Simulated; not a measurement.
## Nudged elastic band run: B₂H₄OS

Input:

```yaml
crystal:
  periodic: [false, false, false]
  atoms:
    - { symbol: O, position_ang: [-1.154436, -1.007435, 0.810647] }
    - { symbol: B, position_ang: [-0.789104, -0.015076, -0.035711] }
    - { symbol: B, position_ang: [0.664572, 0.827865, 0.183009] }
    - { symbol: S, position_ang: [2.249703, 0.283503, -0.404953] }
    - { symbol: H, position_ang: [-2.002144, -1.40383, 0.582917] }
    - { symbol: H, position_ang: [-1.526835, 0.261775, -0.970622] }
    - { symbol: H, position_ang: [0.732418, 1.913055, 0.715489] }
    - { symbol: H, position_ang: [1.918026, -0.916957, -0.936477] }
basis:
  gaussian: { orbitals: def2-SVP }
hamiltonian:
  xc: pbe0
neb:
  order_check: false
  images: 7
  f_tol: 0.05
  max_iterations: 42
  initial_path: idpp
  final_atoms:
    - { symbol: O, position_ang: [-1.85950793, -0.57711543, 0.48148582] }
    - { symbol: B, position_ang: [-0.70976791, -0.43685571, -0.21264144] }
    - { symbol: B, position_ang: [0.6046586, 0.52596675, 0.34557348] }
    - { symbol: S, position_ang: [2.14789206, 0.58934281, -0.51529398] }
    - { symbol: H, position_ang: [-1.85923726, -0.07704955, 1.3059075] }
    - { symbol: H, position_ang: [-0.67584381, -1.05206102, -1.26343335] }
    - { symbol: H, position_ang: [0.59469432, 1.21464932, 1.3442004] }
    - { symbol: H, position_ang: [1.84931193, -0.24397717, -1.54149943] }
```

Launched with:

```bash
$ dft run input.yaml --threads 1 --pin off --max-ram 2048MiB --backend cpu --events-out ev --progress --plain --runs-dir out
```

Output, in part (warnings, iteration lines, the closing report on the highest movable image, with atoms numbered from 0):

```
NEB end point (image 0): max|allowed force component| = 9.008e-3 eV/Å (the criterion of neb.relax_end_points is 1.000e-2)
NEB end point (image 8): max|allowed force component| = 1.042e-2 eV/Å (the criterion of neb.relax_end_points is 1.000e-2)
NEB iter   1: max|band force component| = 1.182e0 eV/Å  barrier→ = 0.8194 eV  barrier← = 0.7717 eV  Δτ_max = 0.1980 Å  (235 SCF iters)
NEB iter   2: max|band force component| = 1.292e0 eV/Å  barrier→ = 0.8890 eV  barrier← = 0.8413 eV  Δτ_max = 0.0996 Å  (228 SCF iters)
NEB iter   3: max|band force component| = 3.503e-1 eV/Å  barrier→ = 0.7181 eV  barrier← = 0.6705 eV  CI = image 4  Δτ_max = 0.0715 Å  (206 SCF iters)
NEB iter   4: max|band force component| = 2.418e-1 eV/Å  barrier→ = 0.7056 eV  barrier← = 0.6580 eV  CI = image 4  Δτ_max = 0.0743 Å  (208 SCF iters)
NEB iter   5: max|band force component| = 1.806e-1 eV/Å  barrier→ = 0.6960 eV  barrier← = 0.6483 eV  CI = image 4  Δτ_max = 0.1290 Å  (212 SCF iters)
NEB iter   6: max|band force component| = 2.296e-1 eV/Å  barrier→ = 0.6867 eV  barrier← = 0.6390 eV  CI = image 4  Δτ_max = 0.0646 Å  (210 SCF iters)
NEB iter   7: max|band force component| = 2.093e-1 eV/Å  barrier→ = 0.6805 eV  barrier← = 0.6329 eV  CI = image 4  Δτ_max = 0.0645 Å  (208 SCF iters)
NEB iter   8: max|band force component| = 1.447e-1 eV/Å  barrier→ = 0.6756 eV  barrier← = 0.6279 eV  CI = image 4  Δτ_max = 0.0645 Å  (208 SCF iters)
NEB iter   9: max|band force component| = 9.922e-2 eV/Å  barrier→ = 0.6719 eV  barrier← = 0.6242 eV  CI = image 4  Δτ_max = 0.0646 Å  (202 SCF iters)
NEB iter  10: max|band force component| = 1.634e-1 eV/Å  barrier→ = 0.6691 eV  barrier← = 0.6214 eV  CI = image 4  Δτ_max = 0.0323 Å  (206 SCF iters)
NEB iter  11: max|band force component| = 1.261e-1 eV/Å  barrier→ = 0.6680 eV  barrier← = 0.6204 eV  CI = image 4  Δτ_max = 0.0322 Å  (203 SCF iters)
NEB iter  12: max|band force component| = 6.698e-2 eV/Å  barrier→ = 0.6670 eV  barrier← = 0.6194 eV  CI = image 4  Δτ_max = 0.0645 Å  (201 SCF iters)
NEB iter  13: max|band force component| = 6.617e-2 eV/Å  barrier→ = 0.6659 eV  barrier← = 0.6182 eV  CI = image 4  Δτ_max = 0.0322 Å  (205 SCF iters)
NEB iter  14: max|band force component| = 5.901e-2 eV/Å  barrier→ = 0.6654 eV  barrier← = 0.6177 eV  CI = image 4  Δτ_max = 0.0322 Å  (205 SCF iters)
NEB iter  15: max|band force component| = 4.261e-2 eV/Å  barrier→ = 0.6652 eV  barrier← = 0.6175 eV  CI = image 4  Δτ_max = 0.0000 Å  (395 SCF iters)
Total energy: -14286.85296436 eV, -525.0321624636 hartree
Atom 0 at    -1.209605    -1.149330     0.616601 Å, force     0.007052    -0.033438    -0.005518 eV/Å
Atom 1 at    -0.806632    -0.127493    -0.194731 Å, force    -0.001762     0.014931     0.013709 eV/Å
Atom 2 at     0.582321     0.802722     0.105590 Å, force     0.001939     0.002697    -0.007617 eV/Å
Atom 3 at     2.229821     0.372346    -0.399625 Å, force    -0.002575     0.001497     0.000932 eV/Å
Atom 4 at    -1.810391    -1.081286     1.356512 Å, force    -0.003373     0.015964    -0.002904 eV/Å
Atom 5 at    -1.452117     0.076156    -1.218468 Å, force     0.000429     0.001015    -0.000074 eV/Å
Atom 6 at     0.553570     1.874450     0.670759 Å, force     0.000210    -0.000537    -0.000896 eV/Å
Atom 7 at     2.005233    -0.824665    -0.992338 Å, force    -0.001921    -0.002127     0.002367 eV/Å
Dipole moment:    -0.241300    -0.134594     0.209297 e Å
```

It converged. A structure lower than the last end lies on the path between it and the top, so the climb from that side starts below the end, which may itself be a saddle point or a shallow side well. A vibrational analysis at the climbing image gives one clearly imaginary mode, 874i cm⁻¹: a first-order saddle point.

Final band (atoms are numbered from 1 in the order of the input):

```csv
image,path coordinate (Å),energy (eV),dihedral H5–O1–B2–B3 (°)
0,0.00,0.00,180
1,0.29,0.01,174
2,0.58,0.14,155
3,0.87,0.45,126
4,1.15,0.67,91
5,1.88,0.04,5
6,2.61,0.03,3
7,3.34,0.04,3
8,4.07,0.05,1
```

Run time: 10 min on 1 thread of Intel(R) Xeon(R) Processor @ 2.50GHz (Skylake/Cascade Lake), on a shared host, peak memory 0.16 GiB.
